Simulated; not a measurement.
Species: Db. Configuration: [Rn] 5f14 6d3 7s2.

Method: Dirac Kohn-Sham, BLYP, spin-unpolarised, spherical densities, point nucleus; open shells fill j = l - 1/2 first; computed with a radial shooting solver on a logarithmic mesh with Libxc functionals.

Energy parts (hartree):
part                        energy
total                  -39794.7044
kinetic                 53912.5507
electron-nucleus      -107572.5175
Hartree                 14485.4500
exchange-correlation     -620.1876

Orbitals (lengths in bohr, moments of r in powers of bohr):
| orbital | occ. | eigenvalue (hartree) | <r> |
|---|---|---|---|
| 1s1/2 | 2 | -5946.990 | 0.01100 |
| 2s1/2 | 2 | -1171.677 | 0.04529 |
| 2p1/2 | 2 | -1133.191 | 0.03589 |
| 2p3/2 | 4 | -854.0730 | 0.04810 |
| 3s1/2 | 2 | -307.6705 | 0.1191 |
| 3p1/2 | 2 | -290.4452 | 0.1110 |
| 3p3/2 | 4 | -223.9315 | 0.1328 |
| 3d3/2 | 4 | -198.6670 | 0.1136 |
| 3d5/2 | 6 | -186.4712 | 0.1197 |
| 4s1/2 | 2 | -84.30288 | 0.2564 |
| 4p1/2 | 2 | -76.30797 | 0.2530 |
| 4p3/2 | 4 | -57.85997 | 0.2937 |
| 4d3/2 | 4 | -45.82396 | 0.2862 |
| 4d5/2 | 6 | -42.66811 | 0.2975 |
| 4f5/2 | 6 | -26.81486 | 0.2782 |
| 4f7/2 | 8 | -25.91366 | 0.2835 |
| 5s1/2 | 2 | -20.17275 | 0.5149 |
| 5p1/2 | 2 | -16.79448 | 0.5281 |
| 5p3/2 | 4 | -11.80219 | 0.6119 |
| 5d3/2 | 4 | -7.00588 | 0.6598 |
| 5d5/2 | 6 | -6.28160 | 0.6872 |
| 6s1/2 | 2 | -3.03732 | 1.112 |
| 6p1/2 | 2 | -1.97510 | 1.222 |
| 6p3/2 | 4 | -1.14441 | 1.497 |
| 5f5/2 | 6 | -0.87163 | 0.8904 |
| 5f7/2 | 8 | -0.74942 | 0.9177 |
| 7s1/2 | 2 | -0.22168 | 3.163 |
| 6d3/2 | 3 | -0.11268 | 2.479 |
| 6d5/2 | 0 | -0.07378 | 2.794 |

The highest occupied level is 6d3/2 at -3.066 eV. Summed over all electrons, <r^2> = 86.75 bohr^2, which gives a Langevin (diamagnetic) susceptibility term of -68.7 x 10^-6 cm^3/mol. The density falls to 0.001 e/bohr^3 at r = 4.89 bohr.

The calculation behind this took 0.32 s of wall time on one thread (processor not recorded).
